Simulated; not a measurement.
Neutral seaborgium inside a hard spherical wall (all orbitals vanish at R), configuration held at [Rn] 5f14 6d4 7s2 and not refilled when levels cross. Calculated with a radial shooting solver on a logarithmic mesh with Libxc functionals: scalar-relativistic Kohn-Sham, PBE, spin-polarised, spherical densities, point nucleus; open shells are filled with parallel spins first (spin-orbit coupling, left out, can overturn this in heavy ions). Eigenvalues in eV for spin up, with the zero of energy where the potential of the charges vanishes at infinity; a dash marks a level that is unbound or too diffuse for the functional's potential to be trusted. A positive occupied level is held by the wall or, in an anion where self-interaction has pushed it up, behind a barrier. The pressure on the wall is -dE/dV.

| R (bohr) | E (hartree) | kinetic (hartree) | e(6p) | e(5f) | e(7s) | e(6d) | e(7p, empty) | e(7d, empty) | pressure (GPa) |
|---|---|---|---|---|---|---|---|---|---|
| free | -40534.3094 | 51909.368 | -40.657 | -29.469 | -7.519 | -4.354 | -1.407 | - | 0 |
| 20 | -40534.3094 | 51909.368 | -40.657 | -29.469 | -7.519 | -4.354 | -1.407 | - | < 0.0001 |
| 10 | -40534.3091 | 51909.372 | -40.628 | -29.439 | -7.497 | -4.329 | -1.261 | 2.821 | 0.00954 |
| 8 | -40534.3055 | 51909.406 | -40.444 | -29.250 | -7.358 | -4.168 | -0.802 | 4.988 | 0.178 |
| 4 | -40533.6484 | 51912.711 | -33.098 | -21.219 | 1.413 | 3.191 | 15.303 | 37.319 | 136 |
| 2.5 | -40526.6491 | 51942.394 | -8.901 | 5.787 | 57.393 | 36.305 | 97.684 | 149.79 | 5710 |
| 2 | -40511.4149 | 52002.720 | 26.014 | 38.397 | 147.92 | 85.375 | 213.68 | 289.20 | 32200 |
| 1.5 | -40446.3639 | 52237.663 | 148.45 | 125.75 | 434.44 | 246.72 | 553.17 | 669.18 | 276000 |

Run times: 8 timed runs behind this needed 0.39 to 0.48 s of wall time each (median 0.44 s), on one thread (processor not recorded).
